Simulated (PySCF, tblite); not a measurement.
Isomers of C3H11N2Si (doublet state), one GFN2-xTB conformer each. Single-point energies are computed at B3LYP/pcH-1 (PySCF, gas phase, no added dispersion term), electronic only. GFN2-xTB treats the open shell by occupation alone, and not every SCF solution was tested for stability.

Question: Rank them by B3LYP/pcH-1 energy, lowest first (kJ/mol).
A. `[CH3:1][CH:2][NH:3][SiH2:4][NH:5][CH3:6]` (doublet state) with C1–C2–N3–Si4 -9°, C2–N3–Si4–N5 179°, N3–Si4–N5–C6 -63°
B. `[CH3:1][CH2:2][NH:3][SiH:4][NH:5][CH3:6]` (doublet state) with C1–C2–N3–Si4 -153°, C2–N3–Si4–N5 -178°, N3–Si4–N5–C6 180°
C. `[CH3:1][CH2:2][NH:3][SiH2:4][N:5][CH3:6]` (doublet state) with C1–C2–N3–Si4 -87°, C2–N3–Si4–N5 176°, N3–Si4–N5–C6 178°
D. `[CH3:1][CH2:2][N:3][SiH2:4][NH:5][CH3:6]` (doublet state) with C1–C2–N3–Si4 -30°, C2–N3–Si4–N5 -99°, N3–Si4–N5–C6 64°

Answer: B (0.0), A (7.6), C (64.7), D (67.7).

Neighbours under 21 kJ/mol apart (CCN[SiH]NC and C[CH]N[SiH2]NC; CCN[SiH2][N]C and CC[N][SiH2]NC) can change places with a better method, another conformer or zero-point energy. GFN2-xTB itself gives, in the same order: 5.4, 0.0, 18.6, 17.6. GFN2-xTB puts C[CH]N[SiH2]NC lowest instead; measured from each level's own lowest isomer, the values differ by up to 50.1 kJ/mol (CC[N][SiH2]NC: 17.6 against 67.7).

Question: What happens when harmonic zero-point energies from GFN2-xTB frequencies are added?

Answer: 
| SMILES | ZPE (kJ/mol) | electronic (kJ/mol) | with ZPE (kJ/mol) |
| --- | --- | --- | --- |
| CCN[SiH]NC | 373.3 | 0.0 | 6.5 |
| C[CH]N[SiH2]NC | 359.2 | 7.6 | 0.0 |
| CCN[SiH2][N]C | 359.0 | 64.7 | 56.9 |
| CC[N][SiH2]NC | 360.9 | 67.7 | 61.8 |

The zero-point energies span 14.3 kJ/mol. C[CH]N[SiH2]NC becomes the lowest.

Question: As an exercise, what shares would exp(−E/RT) give at 500 K from these electronic energies alone (no entropy, no degeneracies)?

Answer: RT = 4.157 kJ/mol: CCN[SiH]NC 86.2 %, C[CH]N[SiH2]NC 13.8 %, CCN[SiH2][N]C under 0.1 %, CC[N][SiH2]NC under 0.1 %.

Wall time of the runs with 17 atoms in the input: PySCF (4 runs), 69 to 82 s each. They ran on one thread of Arm Neoverse V1 or Arm Neoverse V2. The times give a sense of scale. The hosts were shared with other jobs, which can slow a run.
